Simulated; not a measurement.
A set of 12 reactions (hydrogen abstraction), with CCSD(T)/CBS values in kJ/mol:

```csv
reaction,ΔE
`[OH][InH][SH]` + `[OH]`• → `[OH][In][SH]`• + H₂O,-222.7
`[SeH][SnH3]` + `F[C](F)F`• → `[SeH][SnH2]`• + `FC(F)F`,-149.9
HCl + `[SiH3]`• → Cl• + SiH₄,44.8
`[CH3][AlH][S]C` + `[OH]`• → `[CH3][Al][S]C`• + H₂O,-160.0
`C[SiH](O)O` + `F[C](F)F`• → `[CH2][SiH](O)O`• + `FC(F)F`,-18.9
`[CH3][AlH][S]C` + `[SiH3]`• → `[CH3][Al][S]C`• + SiH₄,-37.4
`[CH3][GaH][SiH3]` + `[SiH3]`• → `[CH3][Ga][SiH3]`• + SiH₄,-53.3
`[CH3][GaH][SiH3]` + H• → `[CH3][Ga][SiH3]`• + H₂,-107.0
HCl + `[CH3]`• → Cl• + CH₄,-21.3
`C[SiH](O)O` + Cl• → `[CH2][SiH](O)O`• + HCl,9.5
`[CH3][AlH][S]C` + `F[C](F)F`• → `[CH3][Al][S]C`• + `FC(F)F`,-109.3
`[CH3][GeH]([CH3])[CH3]` + H• → `[CH2][GeH]([CH3])[CH3]`• + H₂,0.0
```

Calculated with an electronic-structure code (gas phase, PBE0-D4/def2-TZVP geometries, no zero-point term in ΔE). CCSD(T)/CBS is the MP2 limit (def2-TZVPP, def2-QZVPP) plus CCSD(T) − MP2 in def2-TZVPP, frozen cores. Small cases extrapolate CCSD(T) itself. DFT in def2-TZVPP. B3LYP here is the variant with VWN-RPA as its local correlation; programs differ in this. Open shells (•) are unrestricted, without spin–orbit coupling. Spin–orbit coupling would lower the free atoms: a little for Cl. Elements past krypton have def2 core potentials. For Ga, Ge, In, Se, Sn outer-core shells are correlated without core-valence functions, so the limit isn't a true one: a few kJ/mol of doubt a bond, and 10 to 20 or more in all where bonds break to atoms. Scalar relativity is left out up to krypton. One conformer a species, not always the lowest.

(1) Give the mean, mean absolute and largest difference (level minus CCSD(T)/CBS, kJ/mol) for: r2SCAN-D4, PBE0-D4, B3LYP-D4, PBE, r2SCAN, B3LYP, MP2/def2-TZVPP, SCS-MP2/def2-TZVPP, CCSD/def2-TZVPP, CCSD(T)/def2-TZVPP, HF/def2-QZVPP, MP2/def2-QZVPP, SCS-MP2/def2-QZVPP, MP2/CBS(def2). (An estimate is asked.)

The largest T1 diagnostic in the set is 0.020, for `[OH][In][SH]`• (customary mark 0.045).

CCSD(T)/CBS is a level of theory with its own doubt, and the functionals carry their triple-zeta basis error, so these figures describe this set and don't rank the functionals.

Answers

(1) Computed: 
| level | mean | mean absolute | largest |
| --- | --- | --- | --- |
| r2SCAN-D4 | 1.6 | 7.8 | -13.9 |
| PBE0-D4 | 2.0 | 3.7 | 11.6 |
| B3LYP-D4 | -2.4 | 6.6 | -16.4 |
| PBE | -1.8 | 9.9 | -20.8 |
| r2SCAN | 1.4 | 7.8 | -14.2 |
| B3LYP | -3.2 | 7.0 | -19.5 |
| MP2/def2-TZVPP | 0.2 | 7.6 | 21.1 |
| SCS-MP2/def2-TZVPP | -0.4 | 4.3 | 8.9 |
| CCSD/def2-TZVPP | 1.6 | 6.1 | 16.5 |
| CCSD(T)/def2-TZVPP | 1.1 | 3.4 | 9.7 |
| HF/def2-QZVPP | 13.2 | 25.8 | 80.0 |
| MP2/def2-QZVPP | -0.6 | 8.8 | -23.5 |
| SCS-MP2/def2-QZVPP | -1.1 | 4.1 | 8.8 |
| MP2/CBS(def2) | -1.1 | 10.0 | -26.9 |

Wall-clock times of runs on species here (2 to 14 atoms): PBE0-D4/def2-TZVPP single point (22 runs), 0.05 to 23 s each on 2 to 4 threads, plus one NVIDIA H100 GPU for one of the runs; r2SCAN-D4/def2-TZVPP single point (22 runs), 0.2 to 23 s each on 2 to 4 threads, plus one NVIDIA H100 GPU for one of the runs; CCSD(T)/def2-TZVPP single point (22 runs), 0.1 s to 15 min each on 2 to 4 threads, plus one NVIDIA H100 GPU for 4 of the runs; MP2/def2-QZVPP single point (11 runs), 4.9 to 35 s each on 2 to 4 threads, plus one NVIDIA H100 GPU for 2 of the runs. They ran on various AMD EPYC, Arm Neoverse and Intel Xeon processors (where recorded). Some hosts and some GPUs were shared with other jobs. The program was a development build.
